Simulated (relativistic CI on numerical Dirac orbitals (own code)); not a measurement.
Radial Dirac CI calculation of Po²⁺.

Command:

```sh
python run_levels.py task.json out
```

Input:

```
atom Po  Z=84  charge=2  electrons=82
nucleus A=209  rms_radius_fm=5.5628
hamiltonian dirac-coulomb  breit=on  qed=on  c_scale=1
orbitals kli  potential=per-configuration
slater_scale 1
correlation none
mixing on
grid step=0.0125 r_max=107.9
scf mixing=1.8 start=green max_iterations=98 tolerance=2e-08 node_fill=0.05
configurations
  [Xe] 4f14 5d10 6s2 6p2
  [Xe] 4f14 5d10 6s 6p3
  [Xe] 4f14 5d10 6s2 6p 6d
  [Xe] 4f14 5d10 6s2 6p 7s
  [Xe] 4f14 5d10 6s2 6d2
end
```

Output:

```
SCF 1: [Xe] 4f14 5d10 6s2 6p2
 iter      energy (Ha)   residual   last orbital (Ha)
    1    -22186.467366   3.27e+00     -1.56321
    2    -21350.862805   2.48e+01     -0.35575
    3    -22210.498728   1.59e+00     -2.53738
    4    -22227.400894   1.17e+00     -1.57226
    5    -22229.037287   7.32e-01     -1.44272
    6    -22229.569589   4.77e-01     -1.24061
    7    -22229.629572   3.76e-01     -0.72785
    8    -22229.735843   3.56e-01     -1.11924
    9    -22229.919135   3.34e-02     -0.90642
   10    -22229.918228   8.04e-03     -0.89368
   11    -22229.917690   1.31e-03     -0.88917
   12    -22229.917509   6.00e-04     -0.88799
   13    -22229.917565   7.19e-07     -0.88837
   14    -22229.917565   2.77e-07     -0.88837
   15    -22229.917565   3.40e-07     -0.88837
   16    -22229.917565   1.87e-07     -0.88837
   17    -22229.917565   3.63e-08     -0.88837
   18    -22229.917565   2.67e-08     -0.88837
   19    -22229.917565   1.84e-09     -0.88837
SCF 2: [Xe] 4f14 5d10 6s 6p3
 iter      energy (Ha)   residual   last orbital (Ha)
    1    -22186.292459   3.26e+00     -1.56321
    2    -21362.094278   2.46e+01     -0.35243
    3    -22209.464939   1.60e+00     -2.53856
    4    -22226.946533   1.16e+00     -1.56920
    5    -22228.584861   7.24e-01     -1.44335
    6    -22229.106082   4.72e-01     -1.24265
    7    -22228.835539   5.72e-01     -0.64764
    8    -22229.370186   2.49e-01     -1.05820
    9    -22229.455781   3.56e-02     -0.91214
   10    -22229.455240   9.52e-03     -0.89793
   11    -22229.454821   1.44e-03     -0.89196
   12    -22229.454634   9.05e-04     -0.89030
   13    -22229.454701   3.77e-06     -0.89098
   14    -22229.454701   3.12e-06     -0.89098
   15    -22229.454701   1.04e-06     -0.89098
   16    -22229.454700   4.74e-07     -0.89098
   17    -22229.454700   1.99e-08     -0.89098
SCF 3: [Xe] 4f14 5d10 6s2 6p 6d
 iter      energy (Ha)   residual   last orbital (Ha)
    1    -22186.501604   3.26e+00     -0.77090
    2    -21355.350806   2.51e+01     -0.23421
    3    -22208.209773   1.63e+00     -1.69485
    4    -22226.905288   1.17e+00     -0.91742
    5    -22228.582984   7.30e-01     -0.81602
    6    -22229.089218   4.89e-01     -0.68431
    7    -22228.763091   6.27e-01     -0.35130
    8    -22229.435658   1.52e-01     -0.52586
    9    -22229.463581   2.48e-02     -0.47112
   10    -22229.461973   2.27e-03     -0.46619
   11    -22229.461491   6.22e-03     -0.46109
   12    -22229.462018   4.08e-04     -0.46470
   13    -22229.462010   3.10e-04     -0.46467
   14    -22229.461983   1.64e-05     -0.46458
   15    -22229.461984   1.14e-06     -0.46459
   16    -22229.461984   3.81e-08     -0.46459
   17    -22229.461984   2.07e-08     -0.46459
   18    -22229.461984   4.04e-09     -0.46459
SCF 4: [Xe] 4f14 5d10 6s2 6p 7s
 iter      energy (Ha)   residual   last orbital (Ha)
    1    -22186.951948   3.24e+00     -0.69753
    2    -21370.077813   2.43e+01     -0.27891
    3    -22208.219866   1.63e+00     -1.40846
    4    -22227.005163   1.17e+00     -0.83717
      ... 15 steps not shown
SCF 5: [Xe] 4f14 5d10 6s2 6d2
 iter      energy (Ha)   residual   last orbital (Ha)
    1    -22186.485489   3.23e+00     -0.77090
    2    -21382.384483   2.37e+01     -0.24183
    3    -22208.449336   1.61e+00     -1.69279
    4    -22226.419309   1.15e+00     -0.91912
    5    -22228.090837   7.13e-01     -0.81902
    6    -22228.597720   4.72e-01     -0.69178
    7    -22228.465871   5.28e-01     -0.38364
    8    -22228.912759   1.90e-01     -0.56548
    9    -22228.960705   1.00e-02     -0.49586
   10    -22228.958226   1.35e-02     -0.48960
   11    -22228.959649   2.17e-03     -0.49179
   12    -22228.959842   1.99e-04     -0.49324
   13    -22228.959832   2.84e-05     -0.49319
   14    -22228.959833   3.20e-05     -0.49320
   15    -22228.959834   1.50e-05     -0.49321
   16    -22228.959835   1.36e-06     -0.49322
   17    -22228.959835   1.10e-07     -0.49322
   18    -22228.959835   4.33e-08     -0.49322
   19    -22228.959835   2.12e-08     -0.49322
   20    -22228.959835   1.57e-08     -0.49322
orbital energies (Ha): 5s -7.0694  5p1/2 -5.4114  5p3/2 -4.4282  5d3/2 -2.0903  5d5/2 -1.9654  6s -1.3772  6p1/2 -1.0020  6p3/2 -0.8884
configuration averages (Ha): Dirac-Coulomb, Breit, QED
  6s2 6p2                     -22229.917565   26.977803   18.657250
  6s 6p3                      -22229.454700   26.977797   18.655291
  6s2 6p 6d                   -22229.461984   26.976771   18.657246
  6s2 6p 7s                   -22229.504609   26.977051   18.657730
  6s2 6d2                     -22228.959835   26.975601   18.657218
levels: no., configuration, term, J, E (cm-1), weight
   1 6s2 6p2                3P   0                0.0  0.83
   2 6s2 6p2                3P   1            18874.0  1.00
   3 6s2 6p2                3P   2            24665.0  0.53
   4 6s2 6p2                1D   2            48978.2  0.53
   5 6s2 6p2                1S   0            62191.7  0.82
   6 6s 6p3                 5S*  2            84407.4  0.79
   7 6s 6p3                 3D*  1           101448.0  0.42
   8 6s2 6p 7s              3P*  0           103826.2  0.98
   9 6s 6p3                 3D*  2           103948.2  0.31
  10 6s2 6p 7s              3P*  1           104626.8  0.67
  11 6s2 6p 6d              3F*  2           106265.2  0.64
  12 6s2 6p 6d              3F*  3           110127.2  0.33
  13 6s2 6p 6d              3F*  3           121879.4  0.47
  14 6s 6p3                 3D*  2           122462.8  0.35
lowest total energy -22184.433009 Ha
end: converged
```

Against the reference input this run has: SCF mixing 1.8. The reference run ends at -22184.433009 Ha with Breit and QED terms. The iteration limit was 98 against 150. The change (SCF mixing 1.8) leaves the energy and the levels as they were.

With so few configurations and no correlation, terms lie too far apart (by 10 to 50 % or more near neutrality), their order can be wrong, and levels of other configurations are missing.
